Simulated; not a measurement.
A set of 12 reactions (atomization), with CCSD(T)/CBS values in kJ/mol:

```
                                                           reaction       ΔE
            `[OH][In]([F])[O][SiH3]` → F• + 4 H• + In• + 2 O• + Si•   2957.7
                         `CO[CH](C)[AlH2]` → Al• + 3 C• + 9 H• + O•   4971.9
                        `C[O][GeH2][O]C` → 2 C• + Ge• + 8 H• + 2 O•   4658.9
                             `CN(C)BS` → B• + 2 C• + 8 H• + N• + S•   4853.8
`[SiH3][NH][Al]1[O][CH]1Cl` → Al• + C• + Cl• + 5 H• + N• + O• + Si•   3727.5
      `[CH3][Ga-]([PH3+])([Cl])[Cl]` → C• + 2 Cl• + Ga• + 6 H• + P•   3384.3
         `[CH3][Al-]([CH3])([CH3])[SH2+]` → Al• + 3 C• + 11 H• + S•   5538.5
                           `C=C1OC[SiH2]1` → 3 C• + 6 H• + O• + Si•   4262.0
                  `[CH2][Ga]([CH3])[Cl]`• → 2 C• + Cl• + Ga• + 5 H•   3040.8
                     `[CH3][In]([CH3])[I]` → 2 C• + 6 H• + I• + In•   3297.1
                  `[F][Al-]([F])([F])[P+](F)(F)F` → Al• + 6 F• + P•   3367.2
                                 `CC(C)C(C)C(C)(C)C` → 9 C• + 20 H•  11604.2
```

Calculated with an electronic-structure code (gas phase, PBE0-D4/def2-TZVP geometries, no zero-point term in ΔE). CCSD(T)/CBS is the MP2 limit (def2-TZVPP, def2-QZVPP) plus CCSD(T) − MP2 in def2-TZVPP, frozen cores. This one scheme is used for every species, atoms too. For atomizations the MP2-based limit and the directly extrapolated one differ by several kJ/mol either way, and by 10 to 25 for some Ge, Se and Sn compounds, so smaller differences from it don't rank the levels. DFT in def2-TZVPP. HSE06 is defined as in plane-wave codes. No spin–orbit coupling; open shells (•) take unrestricted orbitals. Spin–orbit coupling would lower the free atoms: a little for Al, B, C, Cl, F, O, S, Si; clearly for Ga, Ge; strongly for I, In. Elements past krypton have def2 core potentials. Bonds to Ga, Ge, I, In are less sure, by a few kJ/mol each and by 10 to 20 or more in all where they break to atoms, as the def2 sets lack core-valence functions. Scalar relativity is left out up to krypton. One conformer a species, not always the lowest.

**Question.** Give the mean, mean absolute and largest difference (level minus CCSD(T)/CBS, kJ/mol) for: PBE-D4, revPBE-D4, r2SCAN-D4, BHLYP-D4, ωB97M-V, PBE-QIDH, revPBE, BLYP, PBE0, HSE06, BHLYP, MP2/def2-SVP, CCSD/def2-TZVPP, SCS-MP2/def2-QZVPP. (Estimate.)

**Answer.** The program gave:
```tsv
level	mean	mean absolute	largest
PBE-D4	58.3	62.5	181.8
revPBE-D4	-51.2	54.1	-116.3
r2SCAN-D4	3.8	17.7	-41.2
BHLYP-D4	-139.4	139.4	-237.7
ωB97M-V	2.1	19.3	-39.3
PBE-QIDH	-36.7	37.7	-99.0
revPBE	-133.4	133.4	-277.3
BLYP	-97.0	97.0	-246.0
PBE0	-36.7	44.2	-124.1
HSE06	-32.4	43.0	-121.6
BHLYP	-174.7	174.7	-309.9
MP2/def2-SVP	-211.0	211.0	-349.1
CCSD/def2-TZVPP	-181.1	181.1	-360.9
SCS-MP2/def2-QZVPP	5.4	17.1	49.6
```

The largest T1 diagnostic in the set is 0.018, for Al• (customary mark 0.045).

CCSD(T)/CBS is a level of theory with its own doubt, and the functionals carry their triple-zeta basis error, so these figures describe this set and don't rank the functionals.

Wall-clock times of runs on species here (8 to 29 atoms): revPBE-D4/def2-TZVPP single point (12 runs), 0.85 to 12 s each on 4 to 5 threads, plus one NVIDIA H100 GPU for one of the runs; PBE0-D4/def2-TZVPP single point (12 runs), 1.5 to 11 s each on 4 to 5 threads, plus one NVIDIA H100 GPU for one of the runs; r2SCAN-D4/def2-TZVPP single point (12 runs), 1.9 to 13 s each on 4 to 5 threads, plus one NVIDIA H100 GPU for one of the runs; wB97M-V/def2-TZVPP single point (12 runs), 4.7 to 27 s each on 4 to 5 threads, plus one NVIDIA H100 GPU for one of the runs; PBE0-D4/def2-TZVP relaxation (12 runs), 14 s to 2.3 min each on 4 to 5 threads, plus one NVIDIA H100 GPU for one of the runs; CCSD(T)/def2-TZVPP single point (12 runs), 64 s to 24 min each on 4 to 5 threads, plus one NVIDIA H100 GPU for one of the runs. They ran on various AMD EPYC, Arm Neoverse and Intel Xeon processors. The hosts and some GPUs were shared with other jobs. The program was a development build.
